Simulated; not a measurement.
Q: The americium ion Am4+ is in [Rn] 5f5. Method: scalar-relativistic Kohn-Sham, PBEsol, spin-polarised, spherical densities, finite nucleus; Fermi nuclear charge, rms radius of each element as measured or else 0.836 A^(1/3) + 0.57 fm; computed with a radial shooting solver on a logarithmic mesh with Libxc functionals. Open shells are filled with parallel spins first. One electron is removed from 6s, 5d, 6p, 5f in turn, with full relaxation. Which removal costs least, and what does each cost?

A: 5f 54.076 eV; 6p 67.062 eV; 6s 97.628 eV; 5d 163.48 eV. The 5f electron leaves first.

Time and hardware: 5 timed runs behind this took 0.42 to 0.43 s of wall time each (median 0.42 s), on one thread (processor not recorded).
